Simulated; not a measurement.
InMe2I (C2H6IIn), relaxed as a singlet with RKS PBE0-D4/def2-SVP, starting from the GFN2-xTB geometry. Force threshold 0.02 eV/Å.

In the def2 sets I, In take a core potential; there is no spin–orbit coupling.

Start:

```xyz
10

In   -0.494   -0.433    0.266
C     1.350   -0.035    1.454
H     1.381    1.030    1.681
H     2.208   -0.289    0.833
H     1.373   -0.612    2.375
C    -0.832    0.488   -1.736
H    -1.810    0.239   -2.141
H    -0.051    0.133   -2.406
H    -0.739    1.568   -1.625
I    -2.386   -2.089    1.300
```

(1) Estimate the energy that the relaxation releases and the steps that it takes.

(2) Does the start keep its bonding and symmetry?

(3) Predict the relaxed structure.

Results:

(1) 0.10 eV, in 6 steps; 11 s on 4 threads of Arm Neoverse V1 on a shared host. No frequencies were taken in this run, so the end may be a saddle point.

(2) By distances, no bond broke or formed. The bond that changes most is In1–C6, from 2.23 to 2.15 Å (atoms count from 1). Point group C2 at the start, C2 at the end, both within 0.05 Å.

(3) 
```xyz
10

In   -0.3298   -0.2884    0.1786
C     1.3576   -0.0536    1.4942
H     1.4333    0.9942    1.8223
H     2.2877   -0.3214    0.9709
H     1.2274   -0.7021    2.3704
C    -0.8698    0.4800   -1.7582
H    -1.8797    0.1355   -2.0166
H    -0.1558    0.1202   -2.5145
H    -0.8445    1.5799   -1.7527
I    -2.2263   -1.9442    1.2056
```
Bond lengths: 2 × C–In 2.15 Å; 1 × I–In 2.72 Å; 6 × C–H 1.10 Å.
